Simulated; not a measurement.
The same path of CH5FOSiTe (10 atoms, charge 0, multiplicity 1) was run twice with different band settings. Lost on the way: Si3–H9. Made: O4–H9.

Computed with RKS BLYP-D4/def2-SVP.

Relaxed end points:

```xyz
10
Properties=species:S:1:pos:R:3
C -1.542 -0.326 0.907
Te -0.085 1.316 1.263
Si 1.138 0.648 -0.841
O 1.575 -0.969 -0.771
F 0.148 0.724 -2.143
H -0.978 -1.242 0.663
H -2.198 -0.035 0.071
H -2.118 -0.457 1.839
H 2.289 1.570 -1.095
H 1.854 -1.280 0.110
```

```xyz
10
Properties=species:S:1:pos:R:3
C -1.534 -0.470 0.924
Te 0.109 0.909 1.493
Si 0.711 1.555 -1.058
O 1.970 -0.241 -0.998
F -0.498 0.679 -1.806
H -1.289 -1.484 1.282
H -1.611 -0.441 -0.177
H -2.463 -0.103 1.395
H 2.920 0.008 -1.010
H 1.769 -0.462 -0.042
```

Common settings: spring 5.0 eV/Å²; optimiser quadratic models (default); start path through a guess of the saddle point; force threshold 0.05 eV/Å; iteration limit 60; end points relaxed.

| run | movable images | climbing image |
| --- | --- | --- |
| 1 | 9 | yes |
| 2 | 6 | no |

Task: What does each run give, and how far can it be trusted?

Result: Run 1: converged after 15 iterations, highest image 2.769 eV above the first end. Neighbouring images differ by up to 1.2 eV, so the band resolves the path poorly. A vibrational analysis at the climbing image gives one clearly imaginary mode, 1310i cm⁻¹: a first-order saddle point.
Run 2: converged after 18 iterations, highest image 2.311 eV above the first end. Neighbouring images differ by up to 1.7 eV, so the band resolves the path poorly. No image climbed, so the highest image needn't sit at the top of the path.
The orbitals stay closed-shell, which can raise the energy where a bond breaks towards radicals; this wasn't checked here.

Wall times: BLYP-D4/def2-SVP relaxation (2 runs, 10 atoms), 23 to 62 s each; BLYP-D4/def2-SVP vibrational analysis, 69 s; BLYP-D4/def2-SVP path search (2 runs, 10 atoms), 3.6 to 4.6 min each. They ran on 2 threads of Arm Neoverse V2. Launch command: `dft run input.yaml --threads 2 --pin off --max-ram 3072MiB --backend cpu --events-out ev --progress --plain --runs-dir out`. The times give a sense of scale, and aren't a controlled comparison. The hosts were shared, so the times are rough. The program was a development build.
